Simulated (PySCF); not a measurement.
A GIAO shielding run with PySCF (density fitting, non-relativistic, gas phase) on `InChI=1S/C6H8OSSi/c9-7-4-3-6-2-1-5-8-6/h1-5H,9H3/b4-3-`:

```
$ OMP_NUM_THREADS=1 python probes_run.py task.json out

{"job": {"kind": "nmr", "xc": "PBE0", "basis": "pcSseg-1"}, "charge": 0, "multiplicity": 1}
Si     3.110303     1.078095     1.033812
O      1.745886     0.351708     0.516992
C      1.528473    -0.758772    -0.205276
C      0.294604    -1.187407    -0.498183
C     -0.916175    -0.536931    -0.092222
C     -2.201054    -0.929487    -0.368792
C     -3.172624    -0.068735     0.173768
C     -2.623520     0.969921     0.857618
S     -0.905274     0.919644     0.854301
H      3.867800     0.165514     1.893964
H      3.948511     1.446509    -0.109970
H      2.520843     2.205873     1.730261
H      2.403204    -1.299247    -0.545367
H      0.183249    -2.087148    -1.083923
H     -2.432199    -1.809290    -0.942995
H     -4.232059    -0.216504     0.059683
H     -3.126966     1.768287     1.365881
```

Hardware: 1 thread of an Arm Neoverse N1, shared host. The job also computes population analyses, field gradients, ring-centre shieldings.

**Question.** How large is the calculation?

**Answer.** 82 electrons, 207 basis functions and 1117 auxiliary functions.

**Question.** How long does it take, and how much memory does it need?

**Answer.** 85 s of wall time, with 14 SCF cycles and 5 response iterations; peak memory 0.93 GiB. Times on a shared host scatter by some tens of per cent.
